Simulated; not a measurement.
Reactions of `CC(=O)OBCl`.

Calculated with an electronic-structure code (gas phase, PBE0-D4/def2-TZVP geometries, no zero-point term in ΔE). CCSD(T)/CBS adds triple-zeta CCSD(T) − MP2 to the extrapolated MP2 energy (def2 sets, frozen cores). This one scheme is used for every species. Functionals use def2-TZVPP. For Ge, Sc, Se outer-core shells are correlated without core-valence functions, which leaves a few kJ/mol of doubt a bond. Scalar relativity is left out up to krypton. Each species was taken in one conformer, which may not be the lowest. Close contacts that the SMILES don't draw, and that count in the energies: Ge···O 2.15 Å in `CC(=O)[O][Ge]([F])([F])[F]`.

```tsv
reaction	CCSD/CBS(def2) (kcal/mol)	PBE-D4 (kcal/mol)	PBE0-D4 (kcal/mol)	HF/CBS(def2) (kcal/mol)
`CC(=O)OBCl` + `[CH3][GeH3]` → `BOC(C)=O` + `[CH3][GeH2][Cl]`	2.7	4.8	4.0	0.0
`CC(=O)OBCl` + CH₃OH → `COBCl` + `CC(=O)O`	-10.0	-11.5	-11.0	-9.7
`CC(=O)OBCl` + CH₃SH → `SCBCl` + `CC(=O)O`	23.6	21.9	22.2	26.4
`CC(=O)OBCl` + `[OH][Ge]([F])([F])[F]` → `CC(=O)[O][Ge]([F])([F])[F]` + `OBCl`	-6.5	-10.0	-9.1	-2.5
`CC(=O)OBCl` + `C#CN` → `C#CNC(C)=O` + `OBCl`	-7.0	-8.4	-7.7	-4.3
`CC(=O)OBCl` + `[SiH3][Se][GeH3]` → `[SiH3][Se]BCl` + `CC(=O)[O][GeH3]`	14.9	13.5	14.8	18.1
`CC(=O)OBCl` + `BNC` → `CNBCl` + `BOC(C)=O`	0.8	1.8	1.4	0.2
`CC(=O)OBCl` + `F[SiH](F)[AlH2]` → `[AlH2][BH]Cl` + `CC(=O)O[SiH](F)F`	3.0	7.2	5.8	2.6
`CC(=O)OBCl` + `[F][Sc]([F])[O][SiH3]` → `CC(=O)OBF` + `[F][Sc]([Cl])[O][SiH3]`	-13.5	-9.7	-11.9	-18.3
`CC(=O)OBCl` + `C[SeH]` → `C[Se]BCl` + `CC(=O)O`	5.6	2.1	3.3	11.4
```

Task: Give the CCSD(T)/CBS values in the same order. (Estimate.)

Result: Computed: 3.1, -10.1, 23.5, -7.7, -7.4, 14.0, 1.0, 3.2, -12.9, 4.6 kcal/mol.

Largest T1 diagnostic: 0.016, for `[F][Sc]([F])[O][SiH3]`.

Wall times of runs on species here (5 to 11 atoms): PBE-D4/def2-TZVPP single point (27 runs), 0.4 to 9 s each on 2 to 4 threads, plus one NVIDIA H100 GPU for 2 of the runs; PBE0-D4/def2-TZVP vibrational analysis (25 runs), 7.5 s to 3.3 min each on 2 to 4 threads, plus one NVIDIA H100 GPU for 3 of the runs. They ran on various AMD EPYC, Arm Neoverse and Intel Xeon processors (where recorded). Some hosts and some GPUs were shared, and the program was a development build.
